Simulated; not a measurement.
An input meant for Al(NHMe2)Et3 (C₈H₂₂AlN) (charge 0, singlet).

```yaml
crystal:
  periodic: [false, false, false]
  atoms:
    - {symbol: Al, position_ang: [-0.032104, -0.111981, -0.251464]}
    - {symbol: N, position_ang: [0.167242, -0.053567, 1.842853]}
    - {symbol: C, position_ang: [0.869520, -1.244188, 2.361868]}
    - {symbol: C, position_ang: [-1.112679, 0.197320, 2.533707]}
    - {symbol: H, position_ang: [0.775623, 0.767785, 1.984530]}
    - {symbol: H, position_ang: [1.842753, -1.349932, 1.847403]}
    - {symbol: H, position_ang: [0.262838, -2.143853, 2.141605]}
    - {symbol: H, position_ang: [1.034515, -1.184133, 3.459837]}
    - {symbol: H, position_ang: [-0.981071, 0.277626, 3.634812]}
    - {symbol: H, position_ang: [-1.562912, 1.129960, 2.146213]}
    - {symbol: H, position_ang: [-1.807817, -0.636878, 2.318000]}
    - {symbol: C, position_ang: [1.901424, -0.175278, -0.793800]}
    - {symbol: C, position_ang: [2.112351, 0.189435, -2.275561]}
    - {symbol: H, position_ang: [2.332392, -1.185620, -0.601420]}
    - {symbol: H, position_ang: [2.505421, 0.520133, -0.161706]}
    - {symbol: H, position_ang: [3.178903, 0.167540, -2.593539]}
    - {symbol: H, position_ang: [1.567591, -0.505655, -2.951143]}
    - {symbol: H, position_ang: [1.732060, 1.208404, -2.505177]}
    - {symbol: C, position_ang: [-0.900632, 1.661518, -0.601221]}
    - {symbol: C, position_ang: [-0.147061, 2.876104, -0.033998]}
    - {symbol: H, position_ang: [-1.962730, 1.673931, -0.262514]}
    - {symbol: H, position_ang: [-0.969783, 1.764690, -1.709586]}
    - {symbol: H, position_ang: [-0.596407, 3.856683, -0.309660]}
    - {symbol: H, position_ang: [-0.106564, 2.868243, 1.080787]}
    - {symbol: H, position_ang: [0.909014, 2.902649, -0.380988]}
    - {symbol: C, position_ang: [-1.144823, -1.750241, -0.562845]}
    - {symbol: C, position_ang: [-1.720223, -1.806767, -1.992297]}
    - {symbol: H, position_ang: [-1.987734, -1.805159, 0.167214]}
    - {symbol: H, position_ang: [-0.539963, -2.668290, -0.373697]}
    - {symbol: H, position_ang: [-2.339150, -2.711168, -2.186836]}
    - {symbol: H, position_ang: [-2.363531, -0.926043, -2.209844]}
    - {symbol: H, position_ang: [-0.916463, -1.803267, -2.761502]}
basis:
  gaussian: {orbitals: def2-mTZVP, final_grid: {core_spheres: 1, valence_spheres: 1, degree: 3}}
hamiltonian: {xc: {name: wB97M-V}}
scf: {omitted_lower_state_checks: [starts]}
output: {forces: true}
```

```sh
$ dft run in.yaml --threads 4 --pin off --events-out ev --progress --plain --max-ram 6963MiB
```

Output, abridged:

```
Functional definition: wB97M-V
2556 factors; integrals over basis functions are off by at most 1.1e-3 eV
778 factors; integrals over basis functions are off by at most 6.0e-6 eV
mean field evaluation 1: about -16724.3929 eV, gradient 8.0e1 eV
mean field evaluation 2: about -16729.9975 eV, gradient 6.3e1 eV
mean field evaluation 4: about -16739.0312 eV, gradient 2.3e0 eV
mean field evaluation 8: about -16671.1996 eV, gradient 2.3e1 eV
mean field evaluation 16: about -16672.8306 eV, gradient 2.6e-2 eV
mean field -16672.83058393 eV, -612.7152227090 hartree, gradient 8.9e-5 eV, S^2 0.000000; 0 other end points of the search recorded, 0 dependent functions left out
reference -16672.83109502 eV, -612.7152414912 hartree; 45, 45 occupied and 214, 214 virtual orbitals, 2556 factors
Total energy: -16672.83109502 eV, -612.7152414912 hartree
Atom 0 at    -0.032104    -0.111981    -0.251464 Å, force    -2.465786    -2.080154    -0.320817 eV/Å
Atom 1 at     0.167242    -0.053567     1.842853 Å, force     0.589369     0.072554     5.072754 eV/Å
Atom 2 at     0.869520    -1.244188     2.361868 Å, force     1.493180     1.923784    -2.923143 eV/Å
Atom 3 at    -1.112679     0.197320     2.533707 Å, force     3.800231     0.184413    -2.564409 eV/Å
Atom 4 at     0.775623     0.767785     1.984530 Å, force    -5.008435    -4.188167    -1.571635 eV/Å
Atom 5 at     1.842753    -1.349932     1.847403 Å, force    -1.792334    -0.543821     2.428770 eV/Å
Atom 6 at     0.262838    -2.143853     2.141605 Å, force     2.155878     1.686192     0.781794 eV/Å
Atom 7 at     1.034515    -1.184133     3.459837 Å, force    -2.146198    -0.384657    -3.419590 eV/Å
Atom 8 at    -0.981071     0.277626     3.634812 Å, force    -1.352421    -0.281983    -3.183338 eV/Å
Atom 9 at    -1.562912     1.129960     2.146213 Å, force    -1.163374    -3.264332     2.517077 eV/Å
Atom 10 at    -1.807817    -0.636878     2.318000 Å, force     3.284556     1.356407     1.012284 eV/Å
Atom 11 at     1.901424    -0.175278    -0.793800 Å, force     2.768144     3.778426    -6.693477 eV/Å
Atom 12 at     2.112351     0.189435    -2.275561 Å, force    -1.595456    -3.844599     4.197291 eV/Å
Atom 13 at     2.332392    -1.185620    -0.601420 Å, force    -0.497828     2.877350    -0.940412 eV/Å
Atom 14 at     2.505421     0.520133    -0.161706 Å, force    -1.629902    -0.800060    -2.791342 eV/Å
Atom 15 at     3.178903     0.167540    -2.593539 Å, force    -3.083882    -1.227243     2.317487 eV/Å
Atom 16 at     1.567591    -0.505655    -2.951143 Å, force     1.381596     0.858557     2.913952 eV/Å
Atom 17 at     1.732060     1.208404    -2.505177 Å, force     1.405303    -2.798148     1.279518 eV/Å
Atom 18 at    -0.900632     1.661518    -0.601221 Å, force     3.015833     5.664482     5.018829 eV/Å
Atom 19 at    -0.147061     2.876104    -0.033998 Å, force    -2.018635    -0.173231    -6.528116 eV/Å
Atom 20 at    -1.962730     1.673931    -0.262514 Å, force     2.174022     1.641130    -2.301662 eV/Å
Atom 21 at    -0.969783     1.764690    -1.709586 Å, force     1.403586    -0.508412     3.344535 eV/Å
Atom 22 at    -0.596407     3.856683    -0.309660 Å, force     1.072547    -3.586194     1.125959 eV/Å
Atom 23 at    -0.106564     2.868243     1.080787 Å, force    -1.524711    -0.853256    -2.638272 eV/Å
Atom 24 at     0.909014     2.902649    -0.380988 Å, force    -1.976045    -1.419291     2.627196 eV/Å
Atom 25 at    -1.144823    -1.750241    -0.562845 Å, force    -4.222704    -0.364197    -2.663744 eV/Å
Atom 26 at    -1.720223    -1.806767    -1.992297 Å, force     4.305607     3.276690     1.557208 eV/Å
Atom 27 at    -1.987734    -1.805159     0.167214 Å, force     2.353415     0.152339    -0.535800 eV/Å
Atom 28 at    -0.539963    -2.668290    -0.373697 Å, force     0.266019     3.953635    -0.752415 eV/Å
Atom 29 at    -2.339150    -2.711168    -2.186836 Å, force     2.501242     2.606007     1.628888 eV/Å
Atom 30 at    -2.363531    -0.926043    -2.209844 Å, force     0.180326    -3.829825     1.131728 eV/Å
Atom 31 at    -0.916463    -1.803267    -2.761502 Å, force    -3.673144     0.115606     0.872903 eV/Å
Dipole moment:     0.249665     0.193063     0.778092 e Å
Checks for a lower state left out: starts
```

In this input the integration grid is far too coarse. The run converged. The result belongs to that input, not to the species as meant.

Run time: the calculation behind this (32 atoms in its input) took 47 s of wall time on 4 threads of Arm Neoverse V1. The host was shared, and the program was a development build.
